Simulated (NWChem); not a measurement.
System: C2H10BP; SMILES of its parts B(C)C.P

```xyz
14

B      0.4492     0.5781     0.0000
H      1.6741     0.4225     0.0000
C     -0.1228     1.2111     1.3751
H      0.2082     2.2631     1.4266
H      0.2458     0.7272     2.2955
H     -1.2257     1.2320     1.4255
C     -0.1228     1.2111    -1.3751
H      0.2082     2.2631    -1.4266
H     -1.2257     1.2320    -1.4255
H      0.2458     0.7272    -2.2955
P     -0.0275    -1.3511     0.0000
H      0.4480    -2.1304    -1.0840
H     -1.3874    -1.7640     0.0000
H      0.4480    -2.1304     1.0840
```
Atoms are numbered in this order, from 1.

Computed with NWChem. Medium grid unless said otherwise, to which SCAN and Minnesota functionals are sensitive. Geometry: optimised at PBE0/def2-SVP. Not confirmed as a minimum by frequencies. Hybrids' shares of exact exchange are those that their runs print; pure functionals count as 0. The functionals differ in more than this share.

| row | share of exact exchange | orbital gap (eV) |
|---|---|---|
| PBE/def2-SVP | 0.00 | 6.12 |
| B97-D/def2-SVP | 0.00 | 6.22 |
| B3LYP/def2-SVP | 0.20 | 7.95 |
| B97-2/def2-SVP | 0.21 | 8.06 |
| r2SCAN0/def2-SVP | 0.25 | 8.74 |
| M05-2X/def2-SVP | 0.56 | withheld |

**Question.** Fit a straight line of the last column on the one before it, predict the withheld value, and compare with the run.

**Answer.** 
1. Means of the 5 shown rows: x = 0.132, y = 7.418. Slope Σ(x − x̄)(y − ȳ)/Σ(x − x̄)² = 0.5717/0.05948 = 9.612; intercept 6.149.
2. The shown rows scatter about the line by 0.116 (root mean square); the largest residual is +0.19, at r2SCAN0/def2-SVP.
3. At x = 0.56 (M05-2X/def2-SVP; beyond the shown range) the line gives 11.53.
4. The run gives 10.77, -0.76 from the line, 6.5 times the scatter.
